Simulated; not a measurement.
Fr52+, 35 electrons, occupied as [Ar] 3d10 4s2 4p5. All-electron calculation, non-relativistic Kohn-Sham, LDA (Slater exchange, Perdew-Wang correlation), spin-unpolarised, spherical densities, point nucleus; relativity is left out, which matters for an element this heavy. Program: a radial shooting solver on a logarithmic mesh with Libxc functionals.

Normalised radial functions P(r) = r R(r), r in bohr:

r             2p       3p       4p
0.00169   0.0348   0.0180   0.0108
0.001905  0.0438   0.0227   0.0135
0.002148  0.0551   0.0286   0.0170
0.002422  0.0692   0.0359   0.0214
0.002731  0.0868   0.0450   0.0268
0.003079  0.1086   0.0564   0.0336
0.003472  0.1358   0.0704   0.0420
0.003914  0.1693   0.0878   0.0523
0.004413  0.2107   0.1092   0.0651
0.004976  0.2614   0.1355   0.0807
0.00561   0.3233   0.1674   0.0997
0.006326  0.3985   0.2062   0.1228
0.007132  0.4893   0.2530   0.1506
0.008042  0.5982   0.3088   0.1838
0.009067  0.7276   0.3750   0.2230
0.01014   0.8693   0.4471   0.2658
0.01143   1.0455   0.5363   0.3185
0.01289   1.2487   0.6382   0.3787
0.01454   1.4798   0.7528   0.4461
0.01639   1.7383   0.8789   0.5200
0.01848   2.0219   1.0141   0.5986
0.02083   2.3260   1.1541   0.6793
0.02349   2.6427   1.2926   0.7577
0.02649   2.9610   1.4206   0.8282
0.02986   3.2660   1.5264   0.8832
0.03367   3.5399   1.5955   0.9134
0.03796   3.7620   1.6111   0.9083
0.0428    3.9109   1.5557   0.8568
0.04826   3.9664   1.4123   0.7488
0.05441   3.9131   1.1676   0.5770
0.06135   3.7427   0.8151   0.3396
0.06862   3.4802   0.3922   0.0647
0.07737   3.1014  -0.1452  -0.2710
0.08724   2.6474  -0.7384  -0.6203
0.09836   2.1535  -1.3405  -0.9416
0.1109    1.6599  -1.8941  -1.1842
0.125     1.2046  -2.3388  -1.2952
0.141     0.8172  -2.6220  -1.2297
0.159     0.5141  -2.7098  -0.9635
0.1792    0.2972  -2.5970  -0.5049
0.2021    0.1563  -2.3099   0.0984
0.2278    0.0739  -1.9025   0.7609
0.2569    0.0310  -1.4446   1.3736
0.2896    0.0114  -1.0048   1.8277
0.3266    0.0036  -0.6351   2.0451
0.3682    0.0010  -0.3612   2.0019
0.4151    0.0002  -0.1827   1.7373
0.4643    0.0000  -0.0859   1.3680
0.5236    0.0000  -0.0333   0.9413
0.5903    0.0000  -0.0109   0.5691
0.6656    0.0000  -0.0030   0.2991
0.7504    0.0000  -0.0007   0.1348
0.8461    0.0000  -0.0001   0.0513
0.954     0.0000  0.0000   0.0161
1.076     0.0000  0.0000   0.0041

2p: eigenvalue -17534.5 eV, 0 radial nodes, <r> = 0.0615 bohr, 90 % of the charge inside 0.0991 bohr. 3p: eigenvalue -6141.5 eV, 1 radial node at r = 0.0750 bohr, <r> = 0.170 bohr, 90 % of the charge inside 0.252 bohr. 4p: eigenvalue -3034.2 eV, 2 radial nodes at r = 0.0703, 0.198 bohr, <r> = 0.342 bohr, 90 % of the charge inside 0.486 bohr.

Timing: the run behind this needed 0.1 s of wall time on one thread (processor not recorded).
